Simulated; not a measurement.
Values are calculated unless marked as measured or tabulated.
Q: The table gives one normalised radial function P(r) = r R(r) of Rn2+ in [Xe] 4f13 5d10 6s2 6p5 (r in bohr). Code: a radial shooting solver on a logarithmic mesh with Libxc functionals. Model: scalar-relativistic Kohn-Sham, SCAN, spin-polarised, spherical densities, finite nucleus; open shells are filled with parallel spins first (spin-orbit coupling, left out, can overturn this in heavy ions); meta-GGA in the generalised Kohn-Sham scheme; Fermi nuclear charge, rms radius 5.6915 fm.

r         P
0.002229   0.0053
0.003489   0.0107
0.005461   0.0214
0.008548   0.0412
0.01338    0.0733
0.02077    0.1132
0.03251    0.1355
0.05089    0.0801
0.07965   -0.0832
0.1247    -0.1866
0.1951     0.0404
0.303      0.2672
0.4742    -0.1164
0.7422    -0.3903
1.162      0.2511
1.818      0.7922
2.823      0.5372
4.419      0.1245
6.917      0.0073

Which n and l does it have? It may be an empty orbital.

A: n = 6, l = 1: the number of nodes gives n - l - 1 = 4, the rise at small r (about r^(l+1), flatter next to the nucleus through relativity) gives l, and the extent must fit the shell. The curve is that of 6p down; the table hardly tells the two spins apart. 6p down: eigenvalue -26.494 eV, 4 radial nodes at r = 0.0650, 0.185, 0.433, 1.02 bohr, <r> = 2.16 bohr, 90 % of the charge inside 3.12 bohr.

Timing: the calculation behind this needed 0.36 s (wall time) on one thread (processor not recorded).
